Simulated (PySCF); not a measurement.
Si(F)(Cl)(Me)2 (C₂H₆ClFSi), SMILES C[Si](C)(F)Cl. Heavy atoms are numbered as in [CH3:1][Si:2]([CH3:3])([F:4])[Cl:5]. Hydrogens are named by the atom that carries them.

Coordinates come from a ωB97X-D3(BJ)/def2-SVP optimisation.

All values below come from PBE/def2-TZVP (PySCF).

ESP charges are fitted to the potential on shells at 1.4 to 2.0 van der Waals radii. Atomic charges (e), one atom of each kind:

```json
[
 {"atom": "C1 (CH3)", "Mulliken": "-0.46", "meta-Löwdin": "-0.63", "IAO": "-0.77", "ESP fit": "-0.71"},
 {"atom": "Si2", "Mulliken": "0.61", "meta-Löwdin": "1.18", "IAO": "1.34", "ESP fit": "0.79"},
 {"atom": "F4", "Mulliken": "-0.29", "meta-Löwdin": "-0.48", "IAO": "-0.52", "ESP fit": "-0.29"},
 {"atom": "Cl5", "Mulliken": "-0.24", "meta-Löwdin": "-0.30", "IAO": "-0.32", "ESP fit": "-0.22"},
 {"atom": "H on C1", "Mulliken": "0.15", "meta-Löwdin": "0.15", "IAO": "0.18", "ESP fit": "0.19"}
]
```

Computed Mayer and Wiberg (Löwdin basis) orders of the bonds:
```
bond     Mayer  Wiberg
-------  -----  ------
C1–Si2    1.01    1.22
Si2–C3    1.01    1.22
Si2–F4    1.14    1.68
Si2–Cl5   1.16    1.78
```
